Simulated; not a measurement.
ZnCCl4O3⁴⁻ (relaxed from a model of [ZnCl4(CO3)]4-, whose bonding it doesn't keep). Charge -4, multiplicity 1. Geometry PBE0-D4/def2-SVPD, loosely relaxed; atoms count from 1.

Cartesian coordinates in Å:
```
Zn -0.100 -0.900 -0.083
Cl 12.880 4.284 9.923
Cl -11.546 8.633 -8.629
O 0.265 -2.716 0.695
C -0.328 -3.281 -0.339
O -0.445 -4.514 -0.472
O -0.783 -2.410 -1.219
Cl 1.675 0.395 -0.869
Cl -1.617 0.509 0.993
```

A multiply charged anion in the gas phase is held together partly by the finite basis. The highest occupied level of the charge -4 singlet lies above zero (up to 3.28 eV). The electron is either unbound and held by the finite basis, or the level is raised by self-interaction error. The geometry of the charge -4 singlet is only loosely relaxed. In the singlet geometry the species has come apart into loosely held pieces.

Estimate the Mulliken populations from the PBE0/def2-TZVPD orbitals of the program.


| atom | charge (e) | d electrons |
| --- | --- | --- |
| Zn1 | 0.45 | 10.13 |
| Cl2 | -1.00 | – |
| Cl3 | -1.00 | – |
| O4 | -0.67 | – |
| C5 | 0.85 | – |
| O6 | -0.71 | – |
| O7 | -0.67 | – |
| Cl8 | -0.62 | – |
| Cl9 | -0.62 | – |
Mulliken values depend strongly on the basis. With diffuse functions, as here, like atoms can get unlike values, and bond orders can come out too low or too high.

And the Mayer bond orders between heavy atoms (over 0.3)?

Zn1–O4 0.57 (2.01 Å); Zn1–O7 0.57 (2.01 Å); Zn1–Cl8 0.64 (2.33 Å); Zn1–Cl9 0.64 (2.33 Å); O4–C5 1.05 (1.32 Å); C5–O6 1.51 (1.25 Å); C5–O7 1.05 (1.32 Å).
